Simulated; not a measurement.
The numbers below are computed, except where a source is named.
All-electron atom: Pu48+ in [Kr] 4d10.

Code: a radial shooting solver on a logarithmic mesh with Libxc functionals. Model: scalar-relativistic Kohn-Sham, SCAN, spin-polarised, spherical densities, finite nucleus; meta-GGA in the generalised Kohn-Sham scheme; Fermi nuclear charge, rms radius 5.8948 fm.

Energy parts (hartree):
part                       energy
total                 -28019.7909
kinetic                33483.3842
electron-nucleus      -67219.6165
Hartree                 6114.3343
exchange-correlation    -397.8930

Orbitals (lengths in bohr, moments of r in powers of bohr):
| orbital | occ. | eigenvalue (hartree) | <r> | <1/r> | <r^2> |
|---|---|---|---|---|---|
| 1s | 2 | -4577.966 | 0.01322 | 127.4 | 0.0002464 |
| 2s | 2 | -932.1154 | 0.05547 | 30.09 | 0.003667 |
| 2p | 6 | -783.4101 | 0.05199 | 24.83 | 0.003316 |
| 3s | 2 | -298.7313 | 0.1422 | 11.16 | 0.02314 |
| 3p | 6 | -257.2641 | 0.1465 | 9.694 | 0.02488 |
| 3d | 10 | -222.8272 | 0.1333 | 8.950 | 0.02068 |
| 4s | 2 | -130.2587 | 0.2917 | 5.199 | 0.09575 |
| 4p | 6 | -115.4881 | 0.3081 | 4.647 | 0.1074 |
| 4d | 10 | -101.8199 | 0.3086 | 4.300 | 0.1089 |

The highest occupied level is 4d at -2770.7 eV. The density falls to 0.001 e/bohr^3 at r = 0.88 bohr. The electron density at the nucleus is 8.015e+06 e/bohr^3 (large components only).

The calculation behind this took 0.18 s of wall time on one thread (processor not recorded).
